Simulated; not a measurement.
The numbers below are computed, except where a source is named.
Charge is removed step by step from the 7s1/2 level of neutral plutonium, starting from [Rn] 5f6 7s2. Level of theory: Dirac Kohn-Sham, LDA (Slater exchange, Perdew-Wang correlation), spin-unpolarised, spherical densities, point nucleus; open shells fill j = l - 1/2 first (a radial shooting solver on a logarithmic mesh with Libxc functionals).

removed (e)  E - E(0) (eV)  eigenvalue (eV)  E minus straight line (eV)
0                    0.000           -4.018                       0.000
0.1                  0.426           -4.504                      -0.229
0.2                  0.901           -4.998                      -0.409
0.3                  1.426           -5.500                      -0.539
0.4                  2.001           -6.008                      -0.618
0.5                  2.628           -6.523                      -0.647
0.6                  3.306           -7.044                      -0.623
0.7                  4.037           -7.571                      -0.547
0.8                  4.821           -8.104                      -0.419
0.9                  5.658           -8.641                      -0.236
1                    6.549           -9.183                       0.000

Removing the whole electron costs 6.549 eV by Delta-SCF, against 4.018 eV from minus the eigenvalue at the starting occupation. Slater's transition state (half an electron removed) gives 6.523 eV. Integrating minus the eigenvalue over the occupation (Janak's theorem) gives 6.549 eV. The mean slope of the eigenvalue, de/dn, is 5.16 eV per electron. Ionisation energy of Pu in the NIST Atomic Spectra Database: 6.026 eV (measured).

Beside tabulated values, note that spin-unpolarised runs miss the spin-polarisation part of the exchange energy of open shells.

Time and hardware: 11 timed runs behind this took 0.29 to 0.32 s of wall time each (median 0.3 s), on one thread (processor not recorded).
